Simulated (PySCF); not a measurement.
Compound: C4H8GeO2.
Cartesian coordinates in Å at the GFN2-xTB level; atoms count from 1:
```xyz
15
C4H8GeO2 angstrom
C      0.1972    1.0413    1.5363
C     -0.1859    0.2819    0.5115
O      0.6220   -0.1489   -0.4863
Ge     2.3445    0.1635   -0.7026
C     -1.6112   -0.1641    0.3982
C     -1.9187   -1.0153   -0.7997
O     -2.4375    0.1502    1.2225
H     -0.5226    1.3313    2.2794
H      1.2175    1.3768    1.6434
H      2.5538   -0.5946   -1.9649
H      2.5716    1.6400   -0.8401
H      3.1038   -0.3901    0.4672
H     -2.9685   -1.2944   -0.8007
H     -1.2937   -1.9060   -0.7799
H     -1.6767   -0.4638   -1.7062
```

A PySCF run (density fitting, gas phase, GFN2-xTB geometry) gave HOMO -2.30 eV, LUMO 0.83 eV, dipole 3.02 D and E = -2357.439 Eh.

Question: Which of these levels was it?
A. BHandHLYP/pcSseg-1
B. OPBE/STO-3G
C. PBE0/pcSseg-1

Answer: B. It is OPBE/STO-3G. All candidates on this geometry:

```csv
level and settings,kind,basis functions,SCF cycles,E (Eh),HOMO (eV),LUMO (eV),dipole (D)
"OPBE/STO-3G, damping 0.3 at the start, DIIS from the seventh cycle",GGA,56,22,-2357.4393,-2.30,0.83,3.02
PBE0/pcSseg-1,global hybrid,183,13,-2383.8063,-7.10,-1.35,3.91
"BHandHLYP/pcSseg-1, start guess atom",global hybrid,183,12,-2384.2167,-8.12,-0.20,4.04
```

The nearest other candidate, by the summed differences of HOMO and LUMO, is BHandHLYP/pcSseg-1: its HOMO differs by -5.82 eV and its LUMO by -1.03 eV. Cycle counts include a coarse-grid stage where the run had one.

Wall times with 15 atoms in the input: OPBE/STO-3G NMR shielding, 20 s on one thread of Intel Xeon Platinum 8488C; PBE0/pcSseg-1 NMR shielding, 28 s on one thread (processor not recorded); BHandHLYP/pcSseg-1 NMR shielding, 32 s on one thread of Intel Xeon Platinum 8488C. The times give a sense of scale, and aren't a controlled comparison. Some hosts were shared, so the times are rough.
